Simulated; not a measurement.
Molecular dynamics of C2H8AlCl

The input (input.yaml):

```yaml
crystal:
  periodic: [false, false, false]
  atoms:
    - { symbol: Al, position_ang: [0.016871, 0.509825, -0.273463] }
    - { symbol: Cl, position_ang: [-0.003413, 0.184745, 2.244843] }
    - { symbol: C, position_ang: [1.784103, -0.058203, -0.910812] }
    - { symbol: H, position_ang: [1.859772, -1.14248, -0.960481] }
    - { symbol: H, position_ang: [1.981562, 0.320091, -1.912703] }
    - { symbol: H, position_ang: [2.585321, 0.295617, -0.267783] }
    - { symbol: C, position_ang: [-1.763621, 0.002348, -0.924836] }
    - { symbol: H, position_ang: [-1.890467, -1.078375, -0.930422] }
    - { symbol: H, position_ang: [-2.558302, 0.420636, -0.313075] }
    - { symbol: H, position_ang: [-1.924, 0.346242, -1.945461] }
    - { symbol: H, position_ang: [0.042798, 2.038455, 0.465234] }
    - { symbol: H, position_ang: [0.023776, 1.4261, 1.462457] }
basis:
  gaussian: { orbitals: "6-31G*" }
hamiltonian:
  xc: hf
md:
  timestep: 0.5
  n_steps: 200
  ensemble: nve
  temperature: 100.0
  initial_velocities: maxwell_boltzmann
  seed: 3665
```

Run as:

```bash
$ dft run input.yaml --threads 1 --pin off --max-ram 2048MiB --backend cpu --events-out ev --progress --plain --runs-dir out
```

It starts at the highest image of a converged band. Of that band: Neighbouring images differ by up to 1.5 eV, so the band resolves the path poorly. A vibrational analysis at the climbing image gives one clearly imaginary mode, 1493i cm⁻¹: a first-order saddle point.

Output, in part (one step line in 4, the closing report, with atoms numbered from 0):

```
md step     0: t =     0.00 fs  T =   100.0 K  F+E_penalty+E_count = -21272.43473443 eV  E_kin = 0.129260 eV  conserved = -21272.30547443 eV  (31 SCF iters)
md step     4: t =     2.00 fs  T =    78.5 K  F+E_penalty+E_count = -21272.40641521 eV  E_kin = 0.101405 eV  conserved = -21272.30501015 eV  (25 SCF iters)
md step     8: t =     4.00 fs  T =    70.5 K  F+E_penalty+E_count = -21272.39636068 eV  E_kin = 0.091190 eV  conserved = -21272.30517111 eV  (24 SCF iters)
md step    12: t =     6.00 fs  T =    64.3 K  F+E_penalty+E_count = -21272.38826259 eV  E_kin = 0.083081 eV  conserved = -21272.30518148 eV  (25 SCF iters)
md step    16: t =     8.00 fs  T =    57.4 K  F+E_penalty+E_count = -21272.37907465 eV  E_kin = 0.074144 eV  conserved = -21272.30493019 eV  (25 SCF iters)
md step    20: t =    10.00 fs  T =    78.4 K  F+E_penalty+E_count = -21272.40663680 eV  E_kin = 0.101282 eV  conserved = -21272.30535511 eV  (26 SCF iters)
md step    24: t =    12.00 fs  T =    77.4 K  F+E_penalty+E_count = -21272.40493325 eV  E_kin = 0.099990 eV  conserved = -21272.30494348 eV  (33 SCF iters)
md step    28: t =    14.00 fs  T =   115.2 K  F+E_penalty+E_count = -21272.45361493 eV  E_kin = 0.148910 eV  conserved = -21272.30470497 eV  (32 SCF iters)
md step    32: t =    16.00 fs  T =   235.5 K  F+E_penalty+E_count = -21272.60993458 eV  E_kin = 0.304438 eV  conserved = -21272.30549704 eV  (32 SCF iters)
md step    36: t =    18.00 fs  T =   322.0 K  F+E_penalty+E_count = -21272.72191383 eV  E_kin = 0.416235 eV  conserved = -21272.30567861 eV  (32 SCF iters)
md step    40: t =    20.00 fs  T =   544.9 K  F+E_penalty+E_count = -21273.01159092 eV  E_kin = 0.704339 eV  conserved = -21272.30725214 eV  (32 SCF iters)
md step    44: t =    22.00 fs  T =   712.7 K  F+E_penalty+E_count = -21273.22681324 eV  E_kin = 0.921283 eV  conserved = -21272.30553064 eV  (31 SCF iters)
md step    48: t =    24.00 fs  T =   887.4 K  F+E_penalty+E_count = -21273.45227011 eV  E_kin = 1.146989 eV  conserved = -21272.30528114 eV  (32 SCF iters)
md step    52: t =    26.00 fs  T =  1045.0 K  F+E_penalty+E_count = -21273.65780524 eV  E_kin = 1.350819 eV  conserved = -21272.30698644 eV  (32 SCF iters)
md step    56: t =    28.00 fs  T =  1189.8 K  F+E_penalty+E_count = -21273.84730963 eV  E_kin = 1.537910 eV  conserved = -21272.30939980 eV  (31 SCF iters)
md step    60: t =    30.00 fs  T =  1201.0 K  F+E_penalty+E_count = -21273.85664269 eV  E_kin = 1.552471 eV  conserved = -21272.30417163 eV  (31 SCF iters)
md step    64: t =    32.00 fs  T =  1365.2 K  F+E_penalty+E_count = -21274.07249828 eV  E_kin = 1.764707 eV  conserved = -21272.30779093 eV  (32 SCF iters)
md step    68: t =    34.00 fs  T =  1364.6 K  F+E_penalty+E_count = -21274.06575540 eV  E_kin = 1.763863 eV  conserved = -21272.30189263 eV  (35 SCF iters)
md step    72: t =    36.00 fs  T =  1544.6 K  F+E_penalty+E_count = -21274.30533142 eV  E_kin = 1.996585 eV  conserved = -21272.30874664 eV  (31 SCF iters)
md step    76: t =    38.00 fs  T =  1514.4 K  F+E_penalty+E_count = -21274.26122866 eV  E_kin = 1.957549 eV  conserved = -21272.30367933 eV  (25 SCF iters)
md step    80: t =    40.00 fs  T =  1699.6 K  F+E_penalty+E_count = -21274.50672952 eV  E_kin = 2.196924 eV  conserved = -21272.30980545 eV  (31 SCF iters)
md step    84: t =    42.00 fs  T =  1707.3 K  F+E_penalty+E_count = -21274.51279688 eV  E_kin = 2.206901 eV  conserved = -21272.30589566 eV  (33 SCF iters)
md step    88: t =    44.00 fs  T =  1731.2 K  F+E_penalty+E_count = -21274.54333412 eV  E_kin = 2.237779 eV  conserved = -21272.30555513 eV  (30 SCF iters)
md step    92: t =    46.00 fs  T =  1737.7 K  F+E_penalty+E_count = -21274.55216756 eV  E_kin = 2.246209 eV  conserved = -21272.30595820 eV  (30 SCF iters)
md step    96: t =    48.00 fs  T =  1678.8 K  F+E_penalty+E_count = -21274.47593913 eV  E_kin = 2.169972 eV  conserved = -21272.30596671 eV  (31 SCF iters)
md step   100: t =    50.00 fs  T =  1638.6 K  F+E_penalty+E_count = -21274.42802016 eV  E_kin = 2.118108 eV  conserved = -21272.30991254 eV  (29 SCF iters)
md step   104: t =    52.00 fs  T =  1419.5 K  F+E_penalty+E_count = -21274.13881215 eV  E_kin = 1.834810 eV  conserved = -21272.30400248 eV  (30 SCF iters)
md step   108: t =    54.00 fs  T =  1389.0 K  F+E_penalty+E_count = -21274.10382149 eV  E_kin = 1.795480 eV  conserved = -21272.30834169 eV  (29 SCF iters)
md step   112: t =    56.00 fs  T =  1230.8 K  F+E_penalty+E_count = -21273.89287914 eV  E_kin = 1.590924 eV  conserved = -21272.30195530 eV  (24 SCF iters)
md step   116: t =    58.00 fs  T =  1278.5 K  F+E_penalty+E_count = -21273.95991494 eV  E_kin = 1.652527 eV  conserved = -21272.30738818 eV  (30 SCF iters)
md step   120: t =    60.00 fs  T =  1233.0 K  F+E_penalty+E_count = -21273.89765506 eV  E_kin = 1.593755 eV  conserved = -21272.30389987 eV  (25 SCF iters)
md step   124: t =    62.00 fs  T =  1391.5 K  F+E_penalty+E_count = -21274.10811739 eV  E_kin = 1.798693 eV  conserved = -21272.30942486 eV  (30 SCF iters)
md step   128: t =    64.00 fs  T =  1440.0 K  F+E_penalty+E_count = -21274.16915975 eV  E_kin = 1.861291 eV  conserved = -21272.30786919 eV  (30 SCF iters)
md step   132: t =    66.00 fs  T =  1466.7 K  F+E_penalty+E_count = -21274.20065577 eV  E_kin = 1.895793 eV  conserved = -21272.30486316 eV  (30 SCF iters)
md step   136: t =    68.00 fs  T =  1557.5 K  F+E_penalty+E_count = -21274.32007337 eV  E_kin = 2.013247 eV  conserved = -21272.30682650 eV  (30 SCF iters)
md step   140: t =    70.00 fs  T =  1525.2 K  F+E_penalty+E_count = -21274.27486807 eV  E_kin = 1.971529 eV  conserved = -21272.30333876 eV  (30 SCF iters)
md step   144: t =    72.00 fs  T =  1611.8 K  F+E_penalty+E_count = -21274.39312920 eV  E_kin = 2.083425 eV  conserved = -21272.30970465 eV  (29 SCF iters)
md step   148: t =    74.00 fs  T =  1467.7 K  F+E_penalty+E_count = -21274.20081410 eV  E_kin = 1.897100 eV  conserved = -21272.30371424 eV  (25 SCF iters)
md step   152: t =    76.00 fs  T =  1531.5 K  F+E_penalty+E_count = -21274.28923012 eV  E_kin = 1.979604 eV  conserved = -21272.30962630 eV  (31 SCF iters)
md step   156: t =    78.00 fs  T =  1397.5 K  F+E_penalty+E_count = -21274.11037906 eV  E_kin = 1.806472 eV  conserved = -21272.30390666 eV  (26 SCF iters)
md step   160: t =    80.00 fs  T =  1362.5 K  F+E_penalty+E_count = -21274.06734998 eV  E_kin = 1.761133 eV  conserved = -21272.30621734 eV  (32 SCF iters)
md step   164: t =    82.00 fs  T =  1275.1 K  F+E_penalty+E_count = -21273.95301832 eV  E_kin = 1.648137 eV  conserved = -21272.30488158 eV  (25 SCF iters)
md step   168: t =    84.00 fs  T =  1255.7 K  F+E_penalty+E_count = -21273.93046477 eV  E_kin = 1.623057 eV  conserved = -21272.30740764 eV  (32 SCF iters)
md step   172: t =    86.00 fs  T =  1240.0 K  F+E_penalty+E_count = -21273.91218280 eV  E_kin = 1.602878 eV  conserved = -21272.30930457 eV  (30 SCF iters)
md step   176: t =    88.00 fs  T =  1132.6 K  F+E_penalty+E_count = -21273.76809299 eV  E_kin = 1.464011 eV  conserved = -21272.30408187 eV  (33 SCF iters)
md step   180: t =    90.00 fs  T =  1194.3 K  F+E_penalty+E_count = -21273.85144317 eV  E_kin = 1.543690 eV  conserved = -21272.30775293 eV  (32 SCF iters)
md step   184: t =    92.00 fs  T =  1115.0 K  F+E_penalty+E_count = -21273.74319165 eV  E_kin = 1.441246 eV  conserved = -21272.30194607 eV  (25 SCF iters)
md step   188: t =    94.00 fs  T =  1201.1 K  F+E_penalty+E_count = -21273.86099570 eV  E_kin = 1.552509 eV  conserved = -21272.30848646 eV  (32 SCF iters)
md step   192: t =    96.00 fs  T =  1100.8 K  F+E_penalty+E_count = -21273.72669408 eV  E_kin = 1.422934 eV  conserved = -21272.30376039 eV  (24 SCF iters)
md step   196: t =    98.00 fs  T =  1205.7 K  F+E_penalty+E_count = -21273.86819839 eV  E_kin = 1.558441 eV  conserved = -21272.30975773 eV  (31 SCF iters)
md step   200: t =   100.00 fs  T =  1167.9 K  F+E_penalty+E_count = -21273.81580894 eV  E_kin = 1.509575 eV  conserved = -21272.30623386 eV  (35 SCF iters)
Total energy: -21273.81580894 eV, -781.7983110682 hartree
Atom 0 at     0.006819    -0.185834    -0.051951 Å, force    -0.062513     1.105975     1.460178 eV/Å
Atom 1 at     0.013117    -0.033505     2.317164 Å, force    -0.015956    -0.365721    -2.267292 eV/Å
Atom 2 at     1.804122     0.252965    -0.931193 Å, force    -0.945644    -0.168145     0.043857 eV/Å
Atom 3 at     2.588140    -0.450763    -1.190362 Å, force    -0.371534    -0.398395     0.179250 eV/Å
Atom 4 at     1.493204     0.730894    -1.862132 Å, force     0.180215     0.073448     0.021562 eV/Å
Atom 5 at     2.284248     1.003858    -0.315463 Å, force    -0.081967     0.187989     0.145058 eV/Å
Atom 6 at    -1.779748     0.318408    -0.952147 Å, force     1.734891     0.471860    -0.054328 eV/Å
Atom 7 at    -2.619044    -0.341684    -1.039436 Å, force    -0.098689    -0.536090     0.053502 eV/Å
Atom 8 at    -2.132120     1.214490    -0.425855 Å, force     0.168427    -0.226719    -0.175394 eV/Å
Atom 9 at    -1.450016     0.623900    -1.967974 Å, force    -0.507233    -0.144166     0.593607 eV/Å
Atom 10 at    -0.247189     9.381418    -2.422573 Å, force    -0.372968     0.383870     2.683257 eV/Å
Atom 11 at    -0.155396     9.286901    -3.082913 Å, force     0.372971    -0.383907    -2.683257 eV/Å
Dipole moment:    -0.002102    -0.178450    -0.853262 e Å
```

The run went to its last step. The conserved energy stayed within 0.37 meV per atom of its start (net change -0.063 meV per atom), so the integration is sound. The kinetic energy rose, since the run started high on the potential surface and went downhill. It ends in pieces (C2H6AlCl + H2), so much of that is their flight and rotation, not heat. A run of 0.1 ps of so small a system gives no equilibrium averages. The orbitals stay closed-shell, which can raise the energy where a bond breaks towards radicals; this wasn't checked here.

Between its relaxed ends the band would form Al1–H11, Cl2–H12 and break Al1–Cl2, H11–H12. These pairs go: Al1–H11 1.70 → 9.86 Å, Cl2–H12 1.47 → 10.77 Å, Al1–Cl2 2.54 → 2.37 Å, H11–H12 1.17 → 0.67 Å. In the last frame they stand as before the step (other bonds may differ from the relaxed reactants and products). It ends as C2H6AlCl + H2. Pairs count as bonded within 1.25 times the sum of covalent radii (0.12 Å more for H–H).

Last frame:

```xyz
12
Properties=species:S:1:pos:R:3
Al 0.007 -0.186 -0.052
Cl 0.013 -0.034 2.317
C 1.804 0.253 -0.931
H 2.588 -0.451 -1.190
H 1.493 0.731 -1.862
H 2.284 1.004 -0.316
C -1.780 0.318 -0.952
H -2.619 -0.342 -1.039
H -2.132 1.214 -0.426
H -1.450 0.624 -1.968
H -0.247 9.381 -2.423
H -0.155 9.287 -3.083
```

Run time: 6.4 min on 1 thread of Arm Neoverse V1, with other jobs on the host, peak memory 0.15 GiB.
